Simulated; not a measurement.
Reactions of `[GaH2][B]1B[SiH2]1`.

Isolated molecules relaxed with PBE0-D4/def2-TZVP; ΔE leaves out vibrations. CCSD(T)/CBS is the MP2 limit (def2-TZVPP, def2-QZVPP) plus CCSD(T) − MP2 in def2-TZVPP, frozen cores. This one scheme is used for every species. Functionals use def2-TZVPP. For Ga, Ge outer-core shells are correlated without core-valence functions, which leaves a few kJ/mol of doubt a bond. Scalar relativity is left out up to krypton.

```json
{"reaction": "`[GaH2][B]1B[SiH2]1` + `BC` → `C[BH][GaH2]` + `B1B[SiH2]1`", "CCSD(T)/CBS(def2) (kcal/mol)": "13.3"}
{"reaction": "`[GaH2][B]1B[SiH2]1` + `C1CO1` → `[GaH2][CH]1CO1` + `B1B[SiH2]1`", "CCSD(T)/CBS(def2) (kcal/mol)": "13.8"}
{"reaction": "`[GaH2][B]1B[SiH2]1` + `C1[CH2][GeH2][CH2]1` → `[GaH2][CH]1C[CH2][GeH2]1` + `B1B[SiH2]1`", "CCSD(T)/CBS(def2) (kcal/mol)": "?"}
{"reaction": "`[GaH2][B]1B[SiH2]1` + `CC=O` → `C[C](=O)[GaH2]` + `B1B[SiH2]1`", "CCSD(T)/CBS(def2) (kcal/mol)": "14.3"}
```

(1) Fill in the missing values. (An estimate is asked.)

Largest T1 diagnostic: 0.017, for `C[C](=O)[GaH2]`.

Results:

(1) The calculation gave: `[GaH2][B]1B[SiH2]1` + `C1[CH2][GeH2][CH2]1` → `[GaH2][CH]1C[CH2][GeH2]1` + `B1B[SiH2]1`: +8.6 kcal/mol.

Wall-clock times of runs on species here: PBE0-D4/def2-TZVP vibrational analysis (9 runs), 15 s to 3.6 min each. They ran on 2 to 4 threads of various AMD EPYC and Arm Neoverse processors (where recorded), plus one NVIDIA H100 GPU for one of the runs. Some shared hosts and GPUs; development build.
